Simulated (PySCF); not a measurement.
C5H8N2O2Si.
SMILES with atom numbers: `[CH3:1][O:2][C:3](=[O:4])[c:5]1[cH:6][n:7][cH:8][n:9]1[SiH3:10]` (hydrogens: H11, H12, H13 on C1; H14 on C6; H15 on C8; H16, H17, H18 on Si10)

Torsions of this conformer, `[CH3:1][O:2][C:3](=[O:4])[c:5]1[cH:6][n:7][cH:8][n:9]1[SiH3:10]`: C1–O2–C3–O4 0°, O2–C3–C5–C6 0°.

The closed-shell ground state was solved at several levels (PySCF, density fitting, gas phase, non-relativistic). The structure is a single PBE0-D3(BJ)/def2-SVP conformer in the gas phase; no vibrational or solvent corrections.

```csv
level,basis functions,total energy (Eh),HOMO (eV),LUMO (eV),gap (eV),dipole (D)
PBE0/pcSseg-1,217,-744.1283,-7.18,-1.22,5.96,2.32
KT3/pcSseg-1,217,-753.8371,-6.10,-2.02,4.08,2.16
```

Problem. Estimate the row for CAM-B3LYP/def2-SVPD, a basis of 274 functions; the other rows only guide the guess.

Solution. Total energy -744.2251 Eh, HOMO -8.45 eV, LUMO -0.22 eV, gap 8.23 eV, dipole 2.28 D.

Problem. Over all these levels, which gives the widest orbital gap and which the narrowest?

Solution. CAM-B3LYP/def2-SVPD (range-separated hybrid) has the widest, 8.23 eV, and KT3/pcSseg-1 (GGA) the narrowest, 4.08 eV. Functional and basis both differ between the two, so the spread mixes both effects.

Problem. How far do the dipole and the HOMO energy spread over the levels?

Solution. The dipole runs from 2.16 to 2.32 D (mean 2.25 D) and the HOMO from -8.45 to -6.10 eV.

Wall time of the runs with 18 atoms in the input: PBE0/pcSseg-1 NMR shielding, 35 s; KT3/pcSseg-1 NMR shielding, 48 s; TDDFT CAM-B3LYP/def2-SVPD, 5.3 min. They ran on one thread of Arm Neoverse V2. This isn't a like-for-like benchmark. The hosts were shared with other jobs.
